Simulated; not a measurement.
Neutral mendelevium inside a hard spherical wall (all orbitals vanish at R), configuration held at [Rn] 5f13 7s2 and not refilled when levels cross. Calculated with a radial shooting solver on a logarithmic mesh with Libxc functionals: scalar-relativistic Kohn-Sham, PBEsol, spin-unpolarised, spherical densities, point nucleus. Eigenvalues in eV, with the zero of energy where the potential of the charges vanishes at infinity; a dash marks a level that is unbound or too diffuse for the functional's potential to be trusted. A positive occupied level is held by the wall or, in an anion where self-interaction has pushed it up, behind a barrier. The pressure on the wall is -dE/dV.

R (bohr)  E (hartree)  kinetic (hartree)    e(6s)    e(6p)   e(5f)   e(7s)  e(7p, empty)  e(6d, empty)  pressure (GPa)
free      -35645.7612          44077.508  -62.109  -25.326  -5.412  -4.116        -0.773        -0.380               0
20        -35645.7612          44077.509  -62.109  -25.326  -5.412  -4.116        -0.771        -0.378        < 0.0001
15        -35645.7612          44077.509  -62.108  -25.325  -5.411  -4.115        -0.744        -0.368        < 0.0001
12        -35645.7610          44077.511  -62.091  -25.308  -5.395  -4.102        -0.636        -0.323         0.00300
10        -35645.7598          44077.524  -62.010  -25.228  -5.315  -4.035        -0.364        -0.197          0.0338
8         -35645.7505          44077.598  -61.650  -24.873  -4.960  -3.700         0.539         0.256           0.389
4         -35645.0401          44080.947  -55.313  -18.961   1.489   8.068        21.589         9.020             136
3         -35642.6184          44091.696  -45.195   -8.855  12.719  35.467        61.701        24.782            1380
2.5       -35637.9108          44111.210  -32.026    6.262  27.772  77.161        116.34        47.274            5810
2         -35622.7045          44169.025   -0.242   46.615  61.364  182.93        245.17        104.40           31700
1.5       -35559.9724          44389.444   108.47   188.18  151.70  502.90        612.50        286.54          264000

Timing: 11 timed runs behind this took 0.19 to 0.25 s of wall time each (median 0.23 s), on one thread (processor not recorded).
